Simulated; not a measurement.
Species: Es3+. Configuration: [Rn] 5f9.5 6f0.5 (fractional occupations, a model configuration). All-electron calculation, Dirac Kohn-Sham, BLYP, spin-unpolarised, spherical densities, point nucleus; open shells fill j = l - 1/2 first. Program: a radial shooting solver on a logarithmic mesh with Libxc functionals.

Unscreened Slater integrals over Kohn-Sham orbitals (eV). Large and small components are both included. Empty in this configuration: 6f7/2.

integral           value
F0(6f5/2,6f5/2)   5.3239
F2(6f5/2,6f5/2)   2.9095
F4(6f5/2,6f5/2)   1.9461
F0(6f5/2,5f7/2)   6.8375
F2(6f5/2,5f7/2)  0.93428
F4(6f5/2,5f7/2)  0.34623
G2(6f5/2,5f7/2)  0.25640
G4(6f5/2,5f7/2)  0.19815
G6(6f5/2,5f7/2)  0.15446
F0(6f5/2,5f5/2)   6.8467
F2(6f5/2,5f5/2)  0.90534
F4(6f5/2,5f5/2)  0.33372
G0(6f5/2,5f5/2)  0.23389
G2(6f5/2,5f5/2)  0.25349
G4(6f5/2,5f5/2)  0.19485
F0(6f5/2,6p3/2)   6.6821
F2(6f5/2,6p3/2)   1.4978
G2(6f5/2,6p3/2)  0.35143
G4(6f5/2,6p3/2)  0.26325
F0(6f5/2,6f7/2)   5.2971
F2(6f5/2,6f7/2)   2.8952
F4(6f5/2,6f7/2)   1.9377
G2(6f5/2,6f7/2)   2.8944
G4(6f5/2,6f7/2)   1.9374
G6(6f5/2,6f7/2)   1.4354
F0(5f7/2,5f7/2)   22.669
F2(5f7/2,5f7/2)   11.258
F4(5f7/2,5f7/2)   7.3526
F6(5f7/2,5f7/2)   5.3996
F0(5f7/2,5f5/2)   22.969
F2(5f7/2,5f5/2)   11.412
F4(5f7/2,5f5/2)   7.4577
G2(5f7/2,5f5/2)   11.394
G4(5f7/2,5f5/2)   7.4478
G6(5f7/2,5f5/2)   5.4718
F0(5f7/2,6p3/2)   17.278
F2(5f7/2,6p3/2)   7.3823
G2(5f7/2,6p3/2)   4.5185
G4(5f7/2,6p3/2)   3.3860
F0(5f7/2,6f7/2)   6.7829
F2(5f7/2,6f7/2)  0.92466
F4(5f7/2,6f7/2)  0.34730
F6(5f7/2,6f7/2)  0.20832
G0(5f7/2,6f7/2)  0.24828
G2(5f7/2,6f7/2)  0.26856
G4(5f7/2,6f7/2)  0.20602
G6(5f7/2,6f7/2)  0.16025
F0(5f5/2,5f5/2)   23.281
F2(5f5/2,5f5/2)   11.582
F4(5f5/2,5f5/2)   7.5754
F0(5f5/2,6p3/2)   17.394
F2(5f5/2,6p3/2)   7.3013
G2(5f5/2,6p3/2)   4.3092
G4(5f5/2,6p3/2)   3.2537
F0(5f5/2,6f7/2)   6.7925
F2(5f5/2,6f7/2)  0.89723
F4(5f5/2,6f7/2)  0.33588
G2(5f5/2,6f7/2)  0.26658
G4(5f5/2,6f7/2)  0.20328
G6(5f5/2,6f7/2)  0.15791
F0(6p3/2,6p3/2)   15.079
F2(6p3/2,6p3/2)   8.2723
F0(6p3/2,6f7/2)   6.6204
F2(6p3/2,6f7/2)   1.4550
G2(6p3/2,6f7/2)  0.31378
G4(6p3/2,6f7/2)  0.24018
F0(6f7/2,6f7/2)   5.2709
F2(6f7/2,6f7/2)   2.8821
F4(6f7/2,6f7/2)   1.9304
F6(6f7/2,6f7/2)   1.4308

Cost: the run behind this took 0.39 s of wall time on one thread (processor not recorded).
